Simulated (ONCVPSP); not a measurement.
# Np (Z = 93), ONCV: configuration errors across variants

```
Element                 : Np
Generator               : ONCVPSP 4.0.1
Type                    : optimised norm-conserving Vanderbilt (ONCV)
Functional              : PBEsol
Relativity              : fully relativistic
Frozen core             : [Xe] 4f14 5d10
Valence charge          : 15
Reference configuration : 5f4 6s2 6p6 6d1 7s1 (charge +1)
Partial waves           : 6s+7s: rc 2.65 bohr, ncon 4, nbas 8, qcut 3.5 1/bohr, 2 projectors; 6p: rc 2.70 bohr, ncon 5, nbas 8, qcut 5.2 1/bohr, 2 projectors, debl 1.1 Ha; 6d: rc 3.20 bohr, ncon 4, nbas 8, qcut 4.6 1/bohr, 1 projector; 5f: rc 1.75 bohr, ncon 3, nbas 8, qcut 9.5 1/bohr, 1 projector
Local potential         : polynomial inside 1.30 bohr (lpopt 4, dvloc0 -1 Ha)
Core correction         : polynomial model core, fcfact 0.6
```

Open shells are filled in proportion to 2j + 1.

All-electron excitation energies from the reference (eV): (1) 5f4 6s2 6p6 6d1 7s2 -6.865; (2) 5f4 6s2 6p6 6d1 7s0 12.241; (3) 5f4 6s2 6p6 6d0 7s0 30.532; (4) 5f4 6s2 6p6 6d1.5 7s1.5 -5.828.

2 further variants failed, have other tests or too few solved ones, and are left out.

A true bound ghost makes a file unfit for plane-wave use even where its test errors are small: the radial tests pick states by their node count and pass the ghost by.

Errors AE − PS in meV (a dash: test not solved or not reliable):

| change | (1) | (2) | (3) | (4) | bound ghosts | GHOST(+) flags above zero |
| --- | --- | --- | --- | --- | --- | --- |
| base | -1.6 | -2.3 | -4.7 | +0.2 | s | p3/2, p1/2 |
| s: qcut 2.2; p: qcut 3.2; d: qcut 2.9; f: qcut 5.9 | -2.8 | -3.9 | +9.8 | -0.1 | s | p3/2, p1/2, d3/2 |
| s: qcut 2.5; p: qcut 3.8; d: qcut 3.3; f: qcut 6.9 | -2.2 | -3.3 | +1.7 | 0.0 | s | p3/2, p1/2 |
| s: qcut 2.9; p: qcut 4.3; d: qcut 3.8; f: qcut 7.9 | -2.0 | -2.9 | -3.0 | +0.1 | s | p3/2, p1/2 |
| s: qcut 3.3; p: qcut 4.9; d: qcut 4.3; f: qcut 8.9 | -1.8 | -2.5 | -4.4 | +0.2 | s | p3/2, p1/2 |
| s: qcut 3.8; p: qcut 5.7; d: qcut 5.1; f: qcut 10.4 | -1.4 | -2.0 | -4.6 | +0.2 | s | p3/2, p1/2 |
| s: qcut 4.2; p: qcut 6.2; d: qcut 5.5; f: qcut 11.3 | -1.2 | -1.6 | -4.4 | +0.2 | s | p3/2 |
| s: qcut 4.4; p: qcut 6.5; d: qcut 5.7; f: qcut 11.9 | -1.0 | -1.4 | -4.2 | +0.3 | s | p3/2, p1/2 |

Task: Give the same row for: s: qcut 3.6; p: qcut 5.4; d: qcut 4.7; f: qcut 9.8.

Result: -1.6, -2.2, -4.6, +0.2; bound ghosts: s; GHOST(+) flags above zero: p3/2, p1/2.

Run times: 9 timed runs behind this took 10 s of wall time each, on one thread (processor not recorded).
